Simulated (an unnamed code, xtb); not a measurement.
One start relaxed at several levels (xtb for GFN2-xTB, else the unnamed code in def2-TZVP; the unnamed code runs unrestricted): [Zn(OH)2]+, reference geometry (rough parent molecule geometry).

```xyz
5

Zn    -0.1685     0.0441     0.0725
O     -0.2708     0.1755    -1.6267
H     -1.0707     0.4065    -2.0947
O      0.8811    -0.3353     1.3644
H      0.6289    -0.2909     2.2846
```
Charge +1, spin multiplicity 2.

Bonds are judged by distance (1.2 times the sum of covalent radii, 1.32 for bridging hydrogen, 1.5 where pieces are held stiffly; atoms across a flat four-ring of two O, N, S or halogen bridges, and doubly bridged s-block atoms, are not joined).

The multiplicity alone is fixed; the levels may sit in different spatial states.

```tsv
level	first stationary point	lowering from it (kcal/mol)	final structure	point group	O–Zn bonds (Å)	O–H bonds (Å)	lowest mode (cm⁻¹)	rough cost (core-s, shared machine)
GFN2-xTB	minimum	0.0	same bonds, bent, 143°	C2v	1.726	0.977	97	-
PBE	minimum	0.0	same bonds, bent, 171°	C2v	1.792	0.984	149	80
PBE0	minimum	0.0	same bonds, bent, 172°	C2v	1.776	0.971	138	200
```

The multiplicity was held at 2; other spin states were not compared, and one may lie lower.
GFN2-xTB: This xTB method has no spin polarisation; the multiplicity only sets the occupations.
PBE: At the end point <S²> = 0.76.
PBE0: At the end point <S²> = 0.77.
